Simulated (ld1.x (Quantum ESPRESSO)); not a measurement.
# Cu (Z = 29): PAW pseudisation with LDA (PZ), scalar-relativistic reference atom.

```
Element                 : Cu
Generator               : ld1.x (Quantum ESPRESSO) 7.5
Type                    : PAW
Functional              : LDA (PZ)
Relativity              : scalar-relativistic
Frozen core             : [Ne]
Valence charge          : 19
Reference configuration : 3s2 3p6 3d10 4s1 4p0
Partial waves           : 3s (bound): rcut 1.05, rcutus 1.45 bohr; 4s (bound): rcut 1.05, rcutus 1.45 bohr; 3p (bound): rcut 1.20, rcutus 1.35 bohr; 4p (bound, empty): rcut 1.20, rcutus 1.35 bohr; 3d (bound): rcut 0.90, rcutus 1.10 bohr; 3d channel at 1.3 Ry: rcut 0.90, rcutus 1.10 bohr
Local potential         : all-electron potential smoothed inside 0.90 bohr (lloc = -1)
Core correction         : Bessel-smoothed model core, default radius (core density twice the valence density)
Augmentation charge     : PSQ, radius 0.90 bohr
```

All-electron outer shells of the reference configuration (LDA (PZ), scalar-relativistic, ld1.x):

```json
{"shell": "2s", "level (eV)": "-1060.41", "outermost node (bohr)": "0.07", "outermost maximum (bohr)": "0.20"}
{"shell": "2p", "level (eV)": "-916.44", "outermost node (bohr)": "–", "outermost maximum (bohr)": "0.16"}
{"shell": "3s", "level (eV)": "-114.15", "outermost node (bohr)": "0.29", "outermost maximum (bohr)": "0.61"}
{"shell": "3p", "level (eV)": "-72.03", "outermost node (bohr)": "0.26", "outermost maximum (bohr)": "0.62"}
{"shell": "3d", "level (eV)": "-5.32", "outermost node (bohr)": "–", "outermost maximum (bohr)": "0.60"}
{"shell": "4s", "level (eV)": "-4.87", "outermost node (bohr)": "0.89", "outermost maximum (bohr)": "2.24"}
{"shell": "4p", "level (eV)": "-0.79", "outermost node (bohr)": "0.98", "outermost maximum (bohr)": "3.52"}
```

Problem. Does the generator finish with these settings?

Solution. Yes, a potential is produced and its reference levels are reproduced.

Problem. Is the overlap operator S = 1 + Σ q|β⟩⟨β| positive definite (Bessel basis up to 400 Ry)?

Solution. No: its lowest eigenvalue is -1.761, in the p channel, so the generalised eigenproblem breaks down once the basis is large enough.

Its largest configuration-test error is -29 meV (3s2 3p6 3d9 4s0 4p0). Test run stopped at test 3 of 9 (negative rho).

The ghost test of this file was not conclusive. Its overlap operator is not positive definite in a basis up to 400 Ry (lowest eigenvalue s -0.09, p -1.76), so the file is unfit for use: the generalised eigenproblem breaks down once the basis is large enough, and its test numbers describe a broken file.

Timing: the calculation behind this took 1.6 s of wall time on one thread (processor not recorded).
